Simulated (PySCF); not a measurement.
**Correlation energy of Po⁺ (polonium, charge +1)**

[Xe] 4f14 5d10 6s2 6p2 6d1, one real determinant (an excited configuration). Computed with PySCF 2.14 in aug-cc-pVQZ-DK3 (10s9p7d4f2g, 118 functions), with scalar relativity by spin-free X2C-1e. Frozen: [Xe] 4f14 5d10; 5 electrons correlated.

```tsv
level	correlation energy (mhartree)
CCSD	-78.35
(T)	-7.74
CCSD(T)	-86.09
```

Diagnostics: T1 = 0.037, D1 = 0.1142, largest double amplitude 0.497.

**Question.** Is a single reference adequate?

**Answer.** Not fully. The real determinant used has ⟨L²⟩ near 8 against 12 for a pure F term, so it mixes terms. Spin-orbit coupling is strong in this species (close to jj coupling), so the high-spin LS determinant is a model state, not a physical level. The outer electron is Rydberg-like, and this basis confines it to a smaller radius and binds it less than a complete one would. T1 exceeds 0.03, a sign that the reference determinant is poor. A double-excitation amplitude exceeds 0.15, a sign of near-degeneracy.

The reference is one real determinant that mixes LS terms of this configuration.

Spin-orbit coupling is strong in this species, so the high-spin LS determinant is a model state.
